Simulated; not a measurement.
Program: an electronic-structure code.

input.yaml

```yaml
crystal:
  periodic: [false, false, false]
  atoms:
    - { symbol: O, position_ang: [-0.152044, 0.076228, 1.583995] }
    - { symbol: C, position_ang: [0.750834, -0.374823, 0.380316] }
    - { symbol: Al, position_ang: [0.483664, -1.903403, 1.631951] }
    - { symbol: C, position_ang: [0.080352, -0.141748, -0.967222] }
    - { symbol: Si, position_ang: [-0.502804, 1.6634, -1.336943] }
    - { symbol: H, position_ang: [-1.072929, 0.143428, 1.250105] }
    - { symbol: H, position_ang: [1.653174, 0.257293, 0.499074] }
    - { symbol: H, position_ang: [1.495742, -2.14759, 2.854173] }
    - { symbol: H, position_ang: [-0.8042, -2.825231, 1.334443] }
    - { symbol: H, position_ang: [0.827926, -0.39675, -1.751697] }
    - { symbol: H, position_ang: [-0.770141, -0.840321, -1.135416] }
    - { symbol: H, position_ang: [0.631336, 2.634359, -1.109127] }
    - { symbol: H, position_ang: [-1.655756, 2.056184, -0.437244] }
    - { symbol: H, position_ang: [-0.977955, 1.769773, -2.767708] }
basis:
  gaussian: { orbitals: cc-pVDZ }
hamiltonian:
  xc: revpbe
neb:
  order_check: false
  images: 5
  f_tol: 0.03
  max_iterations: 8
  final_atoms:
    - { symbol: O, position: [0.22523502, 0.17455588, 1.56378951] }
    - { symbol: C, position: [0.74794883, -0.47497229, 0.23178939] }
    - { symbol: Al, position: [0.56966059, -1.87770353, 1.63715453] }
    - { symbol: C, position: [-0.17250742, -0.19653489, -0.94892957] }
    - { symbol: Si, position: [-0.54802187, 1.66160416, -1.32550777] }
    - { symbol: H, position: [-0.73289799, 0.3518128, 1.44304184] }
    - { symbol: H, position: [1.73673317, 0.00737843, 0.09837614] }
    - { symbol: H, position: [1.80132199, -2.21372357, 2.61067271] }
    - { symbol: H, position: [-0.8691328, -2.59811298, 1.72834841] }
    - { symbol: H, position: [0.32800999, -0.60603021, -1.85513722] }
    - { symbol: H, position: [-1.1335168, -0.75291921, -0.8687563] }
    - { symbol: H, position: [-1.3919229, 2.27815736, -0.23014435] }
    - { symbol: H, position: [-1.31608847, 1.77786644, -2.62231703] }
    - { symbol: H, position: [0.74237766, 2.4394206, -1.43368028] }
  initial_path: idpp
```

Command:

```bash
$ dft run input.yaml --threads 2 --pin off --max-ram 3072MiB --backend cpu --events-out ev --progress --plain --runs-dir out
```

**Question.** What happens when this is run?

**Answer.** The program refused the input.

```
Error: 14 input errors — fix all and re-run
  1. invalid value for `neb.final_atoms`: atom 0 takes position alone, and under basis.gaussian position_ang alone
  2. invalid value for `neb.final_atoms`: atom 1 takes position alone, and under basis.gaussian position_ang alone
  3. invalid value for `neb.final_atoms`: atom 2 takes position alone, and under basis.gaussian position_ang alone
  4. invalid value for `neb.final_atoms`: atom 3 takes position alone, and under basis.gaussian position_ang alone
  5. invalid value for `neb.final_atoms`: atom 4 takes position alone, and under basis.gaussian position_ang alone
  6. invalid value for `neb.final_atoms`: atom 5 takes position alone, and under basis.gaussian position_ang alone
  7. invalid value for `neb.final_atoms`: atom 6 takes position alone, and under basis.gaussian position_ang alone
[...]
 12. invalid value for `neb.final_atoms`: atom 11 takes position alone, and under basis.gaussian position_ang alone
 13. invalid value for `neb.final_atoms`: atom 12 takes position alone, and under basis.gaussian position_ang alone
 14. invalid value for `neb.final_atoms`: atom 13 takes position alone, and under basis.gaussian position_ang alone
```

Time and hardware: the revPBE/cc-pVDZ path search behind this (14 atoms in its input) lasted 0.03 s of wall time on 2 threads of Arm Neoverse V1. The host was shared with other jobs. The program was a development build.
